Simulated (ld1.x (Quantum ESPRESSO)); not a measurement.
# ytterbium (Yb): TM pseudisation with LDA (PZ), fully relativistic reference atom.

ytterbium, norm-conserving Troullier–Martins (Kleinman–Bylander form), made with ld1.x (Quantum ESPRESSO) 7.5 (LDA (PZ), fully relativistic). Core [Xe], reference 4f14 5d0 6s1.5 6p0 (charge +0.5). Waves: 6s (bound): rc 2.80 bohr; 6p (bound, empty): rc 1.45 bohr; 4f (bound): rc 1.00 bohr; 5d (bound, empty): rc 2.00 bohr. Local part: the d channel. Core correction: Bessel-smoothed model core inside 0.90 bohr.

Open shells are filled in proportion to 2j + 1 (rel_dist='average').

All-electron outer shells of the reference configuration (LDA (PZ), scalar-relativistic, ld1.x):

```csv
shell,level (eV),outermost node (bohr),outermost maximum (bohr)
5s,-58.38,0.58,1.07
5p,-30.86,0.62,1.24
6s,-6.73,1.46,3.12
4f,-6.49,–,0.49
5d,-3.63,0.70,2.04
6p,-3.31,1.80,4.27
```

Question: Does this generation succeed?

Answer: No. ld1.x (Quantum ESPRESSO) 7.5 stopped with "run_pseudo: Errors in PS-KS equation": the pseudo-atom solver did not find the valence states with the expected number of nodes, which is the usual sign of a ghost state. The 6p radius of 1.45 bohr lies inside the outermost node of the all-electron wave at 1.80 bohr.

The calculation behind this lasted 0.88 s of wall time on one thread (processor not recorded).
